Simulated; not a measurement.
Total energies of `OC1=C(F)[SiH]1F`.

Z-matrix (Å, degrees):
```
Si
F 1 1.595
C 1 1.775 2 124.0
C 1 1.810 2 122.8 3 53.3
H 1 1.477 2 104.0 3 -155.6
F 3 1.321 1 155.4 2 -74.6
O 4 1.333 1 157.9 2 71.3
H 7 0.961 4 109.3 1 4.0
```

Total charge 0; spin multiplicity 1. The structure was optimised at the PBE0-D4/def2-TZVP level. It is one conformer, not always the lowest. Basis def2-TZVPP.

RPA on PBE orbitals: Hartree–Fock energy of these orbitals -639.63969 Eh, correlation -1.76228 Eh (frozen core).

```json
{"functional": "revPBE", "energy without D4 (Eh)": "-641.79670", "D4 term (kJ/mol)": "-50.2"}
{"functional": "BLYP", "energy without D4 (Eh)": "-641.91745", "D4 term (kJ/mol)": "-36.1"}
{"functional": "B97M-V", "energy without D4 (Eh)": "-641.80460", "D4 term (kJ/mol)": "–"}
{"functional": "PBE0", "energy without D4 (Eh)": "-641.48734", "D4 term (kJ/mol)": "-13.6"}
{"functional": "B3LYP", "energy without D4 (Eh)": "-641.98581", "D4 term (kJ/mol)": "-26.3"}
{"functional": "HSE06 (plane-wave form)", "energy without D4 (Eh)": "-641.46585", "D4 term (kJ/mol)": "-12.7"}
{"functional": "CAM-B3LYP", "energy without D4 (Eh)": "-641.86481", "D4 term (kJ/mol)": "-13.8"}
{"functional": "LC-ωPBE", "energy without D4 (Eh)": "-641.66421", "D4 term (kJ/mol)": "–"}
{"functional": "ωB97X-V", "energy without D4 (Eh)": "-641.80420", "D4 term (kJ/mol)": "–"}
{"functional": "B2PLYP", "energy without D4 (Eh)": "-641.63011", "D4 term (kJ/mol)": "–"}
```

Problem. Give the same for LDA (SPW92), PBE, r2SCAN, r2SCANh, r2SCAN0, BHLYP, ωB97M-V, PBE-QIDH. (An estimate is asked.)

Solution. Computed: 
```
 functional  energy without D4 (Eh)  D4 term (kJ/mol)
LDA (SPW92)              -638.32292                 –
        PBE              -641.46326             -16.2
     r2SCAN              -641.78239              -3.9
    r2SCANh              -641.75961              -4.1
    r2SCAN0              -641.72712              -4.6
      BHLYP              -641.80819             -19.9
    ωB97M-V              -641.85788                 –
   PBE-QIDH              -641.35112                 –
```

B3LYP takes the VWN-RPA correlation (the form of Gaussian; ORCA's B3LYP/G). HSE06 is the plane-wave form, built on full-range PBE exchange. The double hybrids freeze the cores in their second-order part.

LC-ωPBE has ω = 0.4 bohr⁻¹.

Wall-clock times of runs on this molecule (8 atoms): LC-wPBE/def2-TZVPP single point, 2.3 s; PBE0-D4/def2-TZVPP single point, 2.6 s; B97M-V/def2-TZVPP single point, 6.5 s; wB97M-V/def2-TZVPP single point, 9.5 s; PBE0-D4/def2-TZVP relaxation, 25 s; PBE0-D4/def2-TZVP vibrational analysis, 1.8 min. They ran on 4 threads of Arm Neoverse V1. The hosts were shared with other jobs. The program was a development build.
